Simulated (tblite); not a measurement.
C3H9NO3Si2.
Atom-mapped SMILES: `[CH3:1]/[C:2]([CH:3]=[O:4])=[N:5]/[Si@H:6]([OH:7])[O:8][SiH3:9]` (hydrogens: H10, H11, H12 on C1; H13 on C3; H14 on Si6; H15 on O7; H16, H17, H18 on Si9)

The geometry is computed with GFN2-xTB (gas phase).

Task: List the bond lengths, angles and torsions at this level.

Result: 
```
                     bond  length (Å)   order
                    C1–C2       1.494  single
                    C2–C3       1.500  single
                    C3=O4       1.203  double
                    C2=N5       1.253  double
                   N5–Si6       1.739  single
                   Si6–O7       1.625  single
                   Si6–O8       1.612  single
                   O8–Si9       1.616  single
   C1–H10, C1–H11, C1–H12       1.088  single
                   C3–H13       1.105  single
                  Si6–H14       1.453  single
                   O7–H15       0.954  single
Si9–H16, Si9–H17, Si9–H18       1.463  single
```

Bonds in one row agree within 0.01 Å and their mean is given. Orders are formal, as drawn. A selection of angles:
```
     angle  degrees
  C1–C2–C3    116.3
  C1–C2–N5    122.4
  C3–C2–N5    121.4
  C2–C3–O4    122.4
 C2–N5–Si6    129.7
 N5–Si6–O7    112.0
 N5–Si6–O8    102.8
 O7–Si6–O8    106.5
Si6–O8–Si9    150.0
H15–O7–Si6    117.7
```

Torsions: C1–C2–C3–O4 -171° (antiperiplanar); C1–C2–N5–Si6 180° (antiperiplanar); C2–N5–Si6–O7 -74° (synclinal); N5–Si6–O8–Si9 110° (anticlinal); H15–O7–Si6–N5 74° (synclinal).

O8 (siloxane oxygen) is bent (angle 150.0°). Si6 (oxygen-bound silicon) is distorted tetrahedral (angles from 102.8° to 114.7°). Si9 (oxygen-bound silicon) is distorted tetrahedral (angles from 102.8° to 112.2°). Of the pairs four or more bonds apart, O4···Si6 is among the closest relative to their van der Waals radii: 2.82 Å, 78 % of the sum of Bondi's values.

Point group: C1 (no symmetry element, even within 0.4 Å). Its lowest GFN2-xTB frequency is 13 cm⁻¹, too small to tell a flat minimum from a shallow saddle. The numbers are those of one conformer (C1–C2–C3–O4 -171°, C2–N5–Si6–O7 -74°, N5–Si6–O7–H 74°, N5–Si6–O8–Si9 110°).

On Arm Neoverse N1, one thread (shared host), this took 2.5 s. These figures are those of the optimisation.
